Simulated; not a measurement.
Consider the ligand exchange at a Zn–C bond: `[CH3][Zn][CH2]Cl` + trimethylsilanol → `[CH3][Zn][O][Si](C)(C)C` + `CCl`.

Program: an electronic-structure code. Geometries: PBE0-D4/def2-TZVP. ΔE: electronic, gas phase. CBS: MP2 limit from def2 TZ/QZ plus the TZ coupled-cluster correction, frozen cores. This one scheme is used for every species. DFT in def2-TZVPP. B3LYP here is the variant with VWN-RPA as its local correlation; programs differ in this. Scalar relativity is left out up to krypton. One conformer a species, not always the lowest.

| level | ΔE (eV) |
| --- | --- |
| r2SCAN-D4 | -0.94 |
| PBE0-D4 | -0.88 |
| ωB97M-V | -0.90 |
| PBE0 | -0.86 |
| B3LYP | -0.94 |
| SCS-MP2/def2-QZVPP | -1.03 |
| HF/CBS(def2) | -1.13 |
| MP2/CBS(def2) | -0.98 |

Question: What does CCSD(T)/CBS give? (Best estimate.)

Answer: the program gave: -0.98 eV. The listed levels differ from it by 0.04, 0.10, 0.08, 0.12, 0.04, -0.05, -0.15, 0.00 eV.

Largest T1 diagnostic among the species: 0.013.

In def2-TZVPP, CCSD(T) changes the Hartree–Fock value by +0.12 eV (the triples alone add +0.02 eV) and MP2 changes it by +0.11 eV. From PBE to PBE0 (25 % exact exchange), in def2-TZVPP and without D4, ΔE moves by −0.03 eV.

CCSD(T)/CBS has its own doubt, a few kJ/mol, so smaller differences from it don't rank the levels.

Wall times of runs on species here (5 to 15 atoms): CCSD(T)/def2-TZVPP single point (2 runs), 3 to 6.5 s each on 2 threads, plus one NVIDIA H100 GPU for one of the runs; PBE0-D4/def2-TZVP vibrational analysis (2 runs), 16 s to 2 min each on 2 threads, plus one NVIDIA H100 GPU for one of the runs. The processor wasn't recorded. Some GPUs were shared with other jobs. The program was a development build.
